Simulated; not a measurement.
Starting geometry of a relaxation: Hexafluorodisilane (intended: SMILES F[Si](F)(F)[Si](F)(F)F), torsions set: F1-Si2-Si5-F6 = -60 deg.

```xyz
8

F      1.9078    -0.2976    -1.2278
Si     1.1150    -0.0630     0.1202
F      1.7705     1.2355     0.7442
F      1.6069    -1.2409     1.0548
Si    -1.1140     0.0612    -0.1222
F     -1.6091     1.2307    -1.0657
F     -1.7733    -1.2434    -0.7285
F     -1.9038     0.3176     1.2249
```
Charge 0, spin multiplicity 1.

Question: Does this structure survive relaxation with PBE0/def2-TZVP, restricted as run, and what comes out?

Answer: After 6 energy evaluations the energy has fallen by 5.26 kcal/mol and the intended bonds are there. The end point (D3d): minimum. The set torsions now read -60°.

Final geometry:
```xyz
8

F      1.8545    -0.2974    -1.2670
Si     1.1576    -0.0648     0.1253
F      1.7244     1.2669     0.7446
F      1.5469    -1.2566     1.0773
Si    -1.1576     0.0649    -0.1253
F     -1.5466     1.2520    -1.0833
F     -1.7251    -1.2697    -0.7377
F     -1.8541     0.3048     1.2659
```

Bonds are judged by distance (1.2 times the sum of covalent radii, 1.32 for bridging hydrogen, 1.5 where pieces are held stiffly; atoms across a flat four-ring of two O, N, S or halogen bridges, and doubly bridged s-block atoms, are not joined).
